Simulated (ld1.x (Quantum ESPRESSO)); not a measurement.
Scattering properties, TM potential for thorium (Th)

- Element: Th (Z = 90)
- Generator: ld1.x (Quantum ESPRESSO) 7.5
- Type: norm-conserving Troullier–Martins (Kleinman–Bylander form)
- Functional: PBEsol
- Relativity: scalar-relativistic
- Frozen core: [Xe] 4f14 5d10 6s2
- Valence charge: 10
- Reference configuration: 5f0 6p6 6d2 7s2 7p0
- Partial waves: 6p (bound): rc 3.05 bohr; 6d (bound): rc 2.55 bohr; 5f (bound, empty): rc 1.90 bohr; 7s (bound): rc 2.80 bohr
- Local potential: the s channel
- Core correction: Bessel-smoothed model core, default radius (core density twice the valence density)

The phase is arctan(r·u′/u) with u = r·R(r), unwrapped; energies in Ry, scanned from -4 to 5 Ry. A pole is an energy at which the radial function vanishes at the test radius. The pseudo phase is shifted by a multiple of π to meet the all-electron one at the reference energy, and phase errors are pseudo minus all-electron; the curves can meet again beyond the range given. Levels narrower than the energy grid can be missing from the lists of poles.

```json
{"channel": "s", "radius (bohr)": "3.30", "reference energy (Ry)": "-0.33", "poles, all-electron": "-3.34, 1.77", "poles, pseudo": "0.53, 2.81", "unbroken range about the reference energy with phases within 0.05 rad": "-3.1 to -0.1", "phase error 1 Ry above the reference energy (rad)": "-0.502"}
{"channel": "p", "radius (bohr)": "3.30", "reference energy (Ry)": "-1.72", "poles, all-electron": "-1.56, 3.26", "poles, pseudo": "-1.56, 4.51", "unbroken range about the reference energy with phases within 0.05 rad": "below -0.3", "phase error 1 Ry above the reference energy (rad)": "+0.023"}
{"channel": "d", "radius (bohr)": "3.30", "reference energy (Ry)": "-0.23", "poles, all-electron": "0.53", "poles, pseudo": "0.56", "unbroken range about the reference energy with phases within 0.05 rad": "below 1.6", "phase error 1 Ry above the reference energy (rad)": "+0.012"}
{"channel": "f", "radius (bohr)": "3.30", "reference energy (Ry)": "-0.28", "poles, all-electron": "-0.19, 3.24", "poles, pseudo": "-0.18", "unbroken range about the reference energy with phases within 0.05 rad": "-0.3 to 0.2", "phase error 1 Ry above the reference energy (rad)": "+0.146"}
```

Phases in the d channel:

```csv
E (Ry),all-electron,pseudo
-4.00,1.412,1.412
-3.76,1.406,1.407
-3.52,1.400,1.400
-3.28,1.393,1.393
-3.04,1.384,1.385
-2.80,1.375,1.376
-2.56,1.364,1.365
-2.32,1.350,1.352
-2.08,1.334,1.335
-1.84,1.313,1.315
-1.60,1.286,1.288
-1.36,1.247,1.250
-1.12,1.187,1.191
-0.88,1.082,1.087
-0.64,0.847,0.853
-0.40,0.117,0.120
-0.16,-0.960,-0.960
0.08,-1.344,-1.341
0.32,-1.495,-1.489
0.56,-1.579,-1.570
0.80,-1.637,-1.625
1.04,-1.687,-1.668
1.28,-1.734,-1.708
1.52,-1.787,-1.747
1.76,-1.854,-1.792
2.00,-1.951,-1.846
2.24,-2.116,-1.918
2.48,-2.454,-2.026
2.72,-3.164,-2.207
2.96,-3.882,-2.551
3.20,-4.226,-3.168
3.44,-4.390,-3.788
3.68,-4.483,-4.133
3.92,-4.543,-4.313
4.16,-4.586,-4.418
4.40,-4.618,-4.486
4.64,-4.644,-4.534
4.88,-4.665,-4.570
```

The calculation behind this needed 2.7 s (wall time) on one thread (processor not recorded).
